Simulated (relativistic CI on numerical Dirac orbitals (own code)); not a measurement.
## Cm64+: sensitivity of the levels to the model

Base calculation: Dirac-Coulomb-Breit CI, orbitals from a KLI potential per configuration, model QED, unscaled Slater integrals.

Configuration list (outside the closed core [Ar] 3d10): 4s2 4p2, 4s2 4p 4d, 4s 4p3, 4s2 4d2, 4p4, 4s2 4p 4f, 4s 4p2 4d, 4s2 4f2, 4s 4p2 4f, 4p2 4d2, 4s2 4d 4f, 4s 4p 4d2, 4p3 4d, 4p2 4f2, 4s 4p 4d 4f, 4p3 4f. Levels of other configurations are missing.

Variants: (1) valence Slater integrals scaled by 0.9; (2) QED terms removed; (3) configuration mixing switched off. Shifts of the energy above 4s2 4p2 3P_0, in eV, for the lowest level and the first level of each name with at least 55 % of one term (blank where a level changes its place among those of its configuration and J or its character, or is not in the variant):

| Level | Base | Δ(1) | Δ(2) | Δ(3) |
| --- | --- | --- | --- | --- |
| 4s2 4p2 3P_0 | 0.00 | 0.00 | 0.00 | 0.00 |
| 4s2 4p2 3P_1 | 387.22 | +0.86 | -0.09 | +0.27 |
| 4s2 4p2 1D_2 | 393.37 | +0.27 | -0.09 | +0.68 |
| 4s2 4p 4d 3F°_2 | 620.30 | +1.69 | +0.84 | -0.17 |
| 4s2 4p2 3P_2 | 785.33 | +0.88 | -0.07 | +2.09 |
| 4s2 4p2 1S_0 | 798.99 | -0.45 | -0.15 | +2.61 |
| 4s 4p3 3D°_3 | 940.75 | +1.63 | +3.38 | +2.20 |
| 4s 4p3 3P°_0 | 949.00 | +1.01 | +3.31 | +4.13 |
| 4s 4p3 1D°_2 | 962.97 | -0.11 | +3.23 | +6.47 |
| 4s2 4p 4f 3G_3 | 963.97 | +0.95 | +0.87 | +0.62 |
| 4s2 4p 4d 3P°_0 | 1035.28 | -0.38 | +0.90 | -2.84 |
| 4s2 4p 4d 3F°_4 | 1095.18 | +1.79 | +0.59 | +0.59 |
| 4p4 3P_2 | 1120.81 | +2.10 | +6.66 | +10.04 |
| 4s2 4p 4d 3D°_3 | 1121.18 | -0.91 | +0.67 | -0.12 |

At this charge energies of transitions that change n are usually good to better than 1 %, and those within a shell (Δn = 0) to a few per cent.

Ionisation energy from the two ground configurations alone: base 4790.79 eV. The NIST ASD value (theoretical) is 4791 eV.

LS names give the leading component of a level, which can be under half, so a name can repeat, a term be missing and a line seem to break the LS rules.

Time and hardware: 4 timed runs behind this needed 0.47 to 0.68 s of wall time each, on one thread (processor not recorded).
